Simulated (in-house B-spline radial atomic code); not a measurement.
Whole-atom quantities along the 98-electron series, configuration [Rn] 5f12. Breit and QED terms are first order and not part of the total energy; the density at the nucleus is averaged over the nuclear charge. Computed with a B-spline radial code for spherical atoms: Dirac-Hartree-Fock, average of the configuration, finite nuclei.

For ions that NIST doesn't list, the configuration is carried over from the isoelectronic series.

| ion | Z | E/Z² (Eh) | Σ<r²> (bohr²) | n(0)/Z³ (bohr⁻³) | Lamb diamagnetic shielding (ppm) | repulsion over attraction | Breit energy (eV) | vacuum polarisation (eV) | Dirac less non-relativistic energy (Eh) |
| --- | --- | --- | --- | --- | --- | --- | --- | --- | --- |
| Mt11+ | 109 | -3.6944 | 27.964 | 17.261 | 19418.6 | 0.12177 | 1884.57 | -646.77 | -5543.24 |
| Ds12+ | 110 | -3.7187 | 26.576 | 18.261 | 19804 | 0.12035 | 1953.88 | -690.8 | -5813.47 |
| Rg13+ | 111 | -3.7434 | 25.304 | 19.424 | 20201.3 | 0.11891 | 2025.7 | -738.66 | -6096.94 |
| Cn14+ | 112 | -3.7684 | 24.133 | 20.615 | 20609 | 0.11746 | 2099.97 | -789.77 | -6392.92 |
| Fl16+ | 114 | -3.8194 | 22.05 | 23.291 | 21461.6 | 0.11449 | 2256.51 | -904.1 | -7026.79 |
| Mc17+ | 115 | ? | ? | ? | ? | ? | ? | ? | ? |
| Lv18+ | 116 | ? | ? | ? | ? | ? | ? | ? | ? |
| Ts19+ | 117 | -3.8991 | 19.437 | 28.22 | 22846.6 | 0.10992 | 2513.51 | -1111.82 | -8094.01 |
| Og20+ | 118 | -3.9266 | 18.676 | 30.139 | 23340.3 | 0.10836 | 2605.71 | -1192.44 | -8484.03 |

Task: Fill in the row of Mc17+.

Result: E/Z² (Eh): -3.8456; Σ<r²> (bohr²): 21.118; n(0)/Z³ (bohr⁻³): 24.846; Lamb diamagnetic shielding (ppm): 21908.9; repulsion over attraction: 0.11298; Breit energy (eV): 2339.14; vacuum polarisation (eV): -968.4; Dirac less non-relativistic energy (Eh): -7366.67.

Task: Fill in the row of Lv18+.

Result: E/Z² (Eh): -3.8721; Σ<r²> (bohr²): 20.25; n(0)/Z³ (bohr⁻³): 26.442; Lamb diamagnetic shielding (ppm): 22369.5; repulsion over attraction: 0.11146; Breit energy (eV): 2424.69; vacuum polarisation (eV): -1037.18; Dirac less non-relativistic energy (Eh): -7721.68.

Task: With what power of Z does the column «Breit energy (eV)» change over this range?

Result: A fit of the logarithm of its size against log Z from Z = 109 to 118 has slope 4.08.

Timing: 18 timed runs behind this took 0.09 to 1.8 s of wall time each (median 0.6 s), on one thread (processor not recorded).
